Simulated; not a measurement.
Species: I2+. Configuration: [Kr] 4d10 5s2 5p2 4f1 (not the ground configuration).

Method: Dirac Kohn-Sham, LDA (Slater exchange, VWN5 correlation), spin-unpolarised, spherical densities, point nucleus; open shells fill j = l - 1/2 first; computed with a radial shooting solver on a logarithmic mesh with Libxc functionals.

Energy parts (eV):
part                       energy
total                 -193512.243
kinetic                205075.212
electron-nucleus      -469308.481
Hartree                 75482.461
exchange-correlation    -4761.434

Orbitals (lengths in bohr, moments of r in powers of bohr; r(90%) holds 90 % of the orbital's charge):
| orbital | occ. | eigenvalue (eV) | r(90%) |
|---|---|---|---|
| 1s1/2 | 2 | -32948.23 | 0.0490 |
| 2s1/2 | 2 | -5109.949 | 0.181 |
| 2p1/2 | 2 | -4798.283 | 0.162 |
| 2p3/2 | 4 | -4499.938 | 0.169 |
| 3s1/2 | 2 | -1049.594 | 0.462 |
| 3p1/2 | 2 | -920.5088 | 0.458 |
| 3p3/2 | 4 | -864.3774 | 0.474 |
| 3d3/2 | 4 | -636.0824 | 0.451 |
| 3d5/2 | 6 | -624.2642 | 0.456 |
| 4s1/2 | 2 | -203.1733 | 1.07 |
| 4p1/2 | 2 | -158.0675 | 1.13 |
| 4p3/2 | 4 | -147.0162 | 1.17 |
| 4d3/2 | 4 | -74.3791 | 1.39 |
| 4d5/2 | 6 | -72.6454 | 1.41 |
| 5s1/2 | 2 | -38.6438 | 2.67 |
| 5p1/2 | 2 | -27.7847 | 3.08 |
| 5p3/2 | 0 | -26.3974 | 3.19 |
| 5d3/2 | 0 | -12.8080 | 4.76 |
| 5d5/2 | 0 | -12.6802 | 4.80 |
| 6s1/2 | 0 | -12.4257 | 6.05 |
| 4f5/2 | 1 | -6.8413 | 6.33 |
| 4f7/2 | 0 | -6.8250 | 6.35 |

The highest occupied level is 4f5/2 at -6.841 eV. The configuration is held as typed, so some empty levels lie below it. Summed over all electrons, <r^2> = 52.83 bohr^2, which gives a Langevin (diamagnetic) susceptibility term of -41.8 x 10^-6 cm^3/mol. The density falls to 0.001 e/bohr^3 at r = 4.26 bohr.

The run behind this took 0.23 s of wall time on one thread (processor not recorded).
